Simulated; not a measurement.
`CO[Si](C)(O)Br` + `OC1NCS1` → `CN1CSC1O` + `C[Si](O)(O)Br`  (substitution at a C–O bond)

Calculated with an electronic-structure code (gas phase, PBE0-D4/def2-TZVP geometries, no zero-point term in ΔE). CCSD(T)/CBS is the MP2 limit (def2-TZVPP, def2-QZVPP) plus CCSD(T) − MP2 in def2-TZVPP, frozen cores. For Br outer-core shells are correlated without core-valence functions, which leaves a few kJ/mol of doubt a bond. Scalar relativity is left out up to krypton. Each species was taken in one conformer, which may not be the lowest.

```
         species  MP2/def2-TZVPP energy (Eh)
`CO[Si](C)(O)Br`                 -3092.38823
       `OC1NCS1`                  -606.49364
      `CN1CSC1O`                  -645.72071
 `C[Si](O)(O)Br`                 -3053.18766
```

(1) Work out ΔE.

Largest T1 diagnostic among the species: 0.012.

Results:

(1) ΔE = (-645.72071) + (-3053.18766) − (-3092.38823) − (-606.49364) = -0.02650 Eh = -16.6 kcal/mol. CCSD(T)/CBS gives -15.0 kcal/mol.

In def2-TZVPP, CCSD(T) changes the Hartree–Fock value by −2.7 kcal/mol (the triples alone add −0.4 kcal/mol) and MP2 changes it by −4.1 kcal/mol.

Wall times of runs on species here: PBE0-D4/def2-TZVP vibrational analysis (2 runs), 87 s to 2 min each. They ran on 2 to 4 threads of AMD EPYC 7R13 or Arm Neoverse V1, plus one NVIDIA H100 GPU for one of the runs. Shared hosts and GPUs; development build.
